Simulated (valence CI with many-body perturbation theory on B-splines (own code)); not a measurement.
Results of a calculation; reference values are marked as such.
# Basis-set convergence for Db72+

Method: configuration interaction combined with many-body perturbation theory (CI+MBPT): five valence electrons over a frozen Dirac-Fock core [Ar] 3d10, radial functions for each j: 9 s, 9 p, 8 d, 6 f, 3 g, 1 h, with the one-electron correlation potential Σ1 (screened to all orders), the two-electron term Σ2, the three-electron term Σ3, Breit, model QED; selected single and double excitations, second order for the rest, scaled by the run's own slope (own B-spline code, finite nucleus).

The last digits are not significant, and no measured levels were compared; by estimate large intervals hold to a few tenths of a per cent, small ones and those within an open d or f shell to about a per cent. Among the levels kept, up to 700 cm⁻¹ of a level comes from second order outside the variational space, and about a tenth of that is noise between levels of different J, which matters for small intervals.

The reference run has the lowest level (4s^2 4p1/2^2 4p3/2) J=3/2 and an ionisation energy of 5536.30 eV. Its largest variational space holds 20000 state functions.

Levels are named by their leading jj configuration (3d3/2^4 stands for four electrons in 3d with j = 3/2), which in mixed levels can hold well under half, so a name can repeat and another be missing. Letters in brackets count levels of one name in rising energy.

Changed runs:
A. basis 6 s, 6 p, 5 d, 3 f, 1 g
B. basis 5 s, 5 p, 4 d, 2 f

Excitation energies of the reference run in cm⁻¹, and shifts in cm⁻¹:

| Level | Reference | A | B |
| --- | --- | --- | --- |
| (4s^2 4p1/2^2 4d3/2) J=3/2 | 2182220 | +137 | +990 |
| (4s^2 4p1/2^2 4d5/2) J=5/2 | 3280290 | +194 | +1191 |
| (4s^2 4p1/2 4p3/2^2) J=3/2 | 5151980 | -240 | -801 |
| (4s^2 4p1/2 4p3/2^2) J=5/2 | 5215360 | -94 | -266 |
| (4s^2 4p1/2 4p3/2^2) J=1/2 | 5311070 | -25 | +29 |
| (4s^2 4p1/2^2 4f5/2) J=5/2 | 5631790 | +946 | +3921 |
| (4s^2 4p1/2^2 4f7/2) J=7/2 | 5975390 | +1081 | +4150 |
| (4s 4p1/2^2 4p3/2^2) J=5/2 | 6696600 | -248 | -794 |
| (4s 4p1/2^2 4p3/2^2) J=1/2 | 6900040 | -93 | -148 |
| (4s 4p1/2^2 4p3/2^2) J=3/2 | 6913460 | -129 | -224 |
| (4s^2 4p1/2 4p3/2 4d3/2) J=5/2 [a] | 7316340 | -125 | -26 |
| (4s^2 4p1/2 4p3/2 4d3/2) J=3/2 [a] | 7330160 | -160 | -136 |
| Ionisation energy (eV) | 5536.30 | -0.06 | -0.21 |

Time and hardware: 3 timed runs behind this took 27 to 54 s of wall time each, on one thread of Arm Neoverse V2. The hosts were shared, so the times are rough.
